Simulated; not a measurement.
`C=C[SiH2]N[SiH2]O` + HI → `O[SiH2]I` + `C=C[SiH2]N`  (ligand exchange at the Si–N bond)

Computed with an electronic-structure code on PBE0-D4/def2-TZVP structures; ΔE is electronic, products minus reactants. CBS: MP2 limit from def2 TZ/QZ plus the TZ coupled-cluster correction, frozen cores. DFT in def2-TZVPP. B3LYP here is the variant with VWN-RPA as its local correlation; programs differ in this. def2 core potentials past Kr. For I outer-core shells are correlated without core-valence functions, which leaves a few kJ/mol of doubt a bond. Each species was taken in one conformer, which may not be the lowest.

| level | ΔE (kJ/mol) | difference from CCSD(T)/CBS |
| --- | --- | --- |
| PBE-D4 | -23.6 | -6.7 |
| r2SCAN-D4 | -19.3 | -2.4 |
| PBE0-D4 | -22.1 | -5.2 |
| B3LYP-D4 | -13.6 | 3.3 |
| B2PLYP | -18.2 | -1.3 |
| PBE | -29.5 | -12.6 |
| r2SCAN | -21.6 | -4.7 |
| PBE0 | -27.5 | -10.6 |
| B3LYP | -22.3 | -5.4 |
| HF/def2-TZVPP | -19.6 | -2.7 |
| SCS-MP2/def2-TZVPP | -12.5 | 4.4 |
| CCSD(T)/def2-TZVPP | -8.7 | 8.2 |
| HF/def2-QZVPP | -19.0 | -2.1 |
| MP2/def2-QZVPP | -19.8 | -2.9 |
| SCS-MP2/def2-QZVPP | -16.7 | 0.2 |
| HF/CBS(def2) | -19.0 | -2.1 |
| CCSD(T)/CBS | -16.9 | 0 |

Largest T1 diagnostic among the species: 0.011.

The D4 term adds +8.7 kJ/mol with B3LYP and +5.4 kJ/mol with PBE0; it sums over pairs of atoms, weighted by their polarisabilities, and B3LYP, whose exchange is more repulsive, gets the larger term. In def2-TZVPP, CCSD(T) changes the Hartree–Fock value by +10.9 kJ/mol (the triples alone add +0.6 kJ/mol) and MP2 changes it by +4.3 kJ/mol.

CCSD(T)/CBS has its own doubt, a few kJ/mol and more with outer-core shells, so smaller differences from it don't rank the levels.

Wall times of runs on species here (2 to 15 atoms): CCSD(T)/def2-QZVPP single point, 2.6 s on 2 threads; B3LYP-D4/def2-TZVPP single point (4 runs), 0.4 to 15 s each on 2 threads, plus one NVIDIA H100 GPU for one of the runs; MP2/def2-QZVPP single point (3 runs), 10 to 51 s each on 2 threads, plus one NVIDIA H100 GPU for one of the runs; PBE0-D4/def2-TZVP vibrational analysis (3 runs), 3.6 s to 5.3 min each on 2 threads. They ran on AMD EPYC or AMD EPYC 7R13 (where recorded). Some hosts and some GPUs were shared with other jobs. The program was a development build.
